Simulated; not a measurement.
silylphosphine (H5PSi), singlet, at a GFN2-xTB geometry.

Here is a job for the program.
Input:
```yaml
crystal:
  periodic: [false, false, false]
  atoms:
    - {symbol: Si, position_ang: [-1.05846784, 0.09179922, 0.22155758]}
    - {symbol: P, position_ang: [1.09953350, -0.07240592, -0.33991659]}
    - {symbol: H, position_ang: [-1.78374110, -0.88506019, -0.58934952]}
    - {symbol: H, position_ang: [-1.47836332, 1.45493704, -0.09998404]}
    - {symbol: H, position_ang: [-1.30634760, -0.17269873, 1.64099048]}
    - {symbol: H, position_ang: [1.32050240, -1.26744102, 0.31993206]}
    - {symbol: H, position_ang: [1.57349692, 0.67116259, 0.72535376]}
basis:
  gaussian:
    orbitals: def2-SVP
magnetization: {spin_polarized: false}
correlation: {method: bccd_t}
```

### Question
What is the computed coupled-cluster correlation energy (without the perturbative part) (BCCD(T)/def2-SVP run with an electronic-structure code)?

### Answer
-0.2763 Eh

### Question
Predict the MP2 correlation energy from BCCD(T)/def2-SVP.

### Answer
-0.2303 Eh
